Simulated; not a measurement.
All-electron atom: Tc+ in [Kr] 4d5 5s0.75 6s0.25 (fractional occupations, a model configuration).

Calculated with a radial shooting solver on a logarithmic mesh with Libxc functionals: scalar-relativistic Kohn-Sham, r2SCAN, spin-polarised, spherical densities, finite nucleus; open shells are filled with parallel spins first (spin-orbit coupling, left out, can overturn this in heavy ions); meta-GGA in the generalised Kohn-Sham scheme; Fermi nuclear charge, rms radius 4.4112 fm.

Energy parts (eV):
| part | energy |
|---|---|
| total | -116628.088 |
| kinetic | 120430.346 |
| electron-nucleus | -280724.023 |
| Hartree | 47168.498 |
| exchange-correlation | -3502.909 |

Orbitals (lengths in bohr, moments of r in powers of bohr; <r^-3> diverges for s and p1/2):
| orbital | occ. | eigenvalue (eV) | <r^-3> |
|---|---|---|---|
| 1s up | 1 | -20921.15 | - |
| 1s down | 1 | -20921.17 | - |
| 2s up | 1 | -3004.664 | - |
| 2s down | 1 | -3003.733 | - |
| 2p up | 3 | -2687.278 | 2769 |
| 2p down | 3 | -2686.602 | 2770 |
| 3s up | 1 | -535.5081 | - |
| 3s down | 1 | -535.2158 | - |
| 3p up | 3 | -430.4164 | 469.9 |
| 3p down | 3 | -430.0266 | 469.0 |
| 3d up | 5 | -260.9518 | 62.58 |
| 3d down | 5 | -260.1945 | 62.50 |
| 4s up | 1 | -85.3992 | - |
| 4s down | 1 | -81.2227 | - |
| 4p up | 3 | -56.8155 | 67.51 |
| 4p down | 3 | -52.1723 | 70.27 |
| 4d up | 5 | -16.7982 | 5.029 |
| 4d down | 0 | -11.1903 | 5.332 |
| 5s up | 0.75 | -12.9713 | - |
| 6s up | 0.25 | -3.9659 | - |

The highest occupied level is 6s up at -3.966 eV. The configuration is held as typed, so some empty levels lie below it. The density falls to 0.001 e/bohr^3 at r = 4.02 bohr. The electron density at the nucleus is 1.022e+05 e/bohr^3 (large components only). Spin moment in Bohr magnetons: 6.

The calculation behind this needed 0.21 s (wall time) on one thread (processor not recorded).
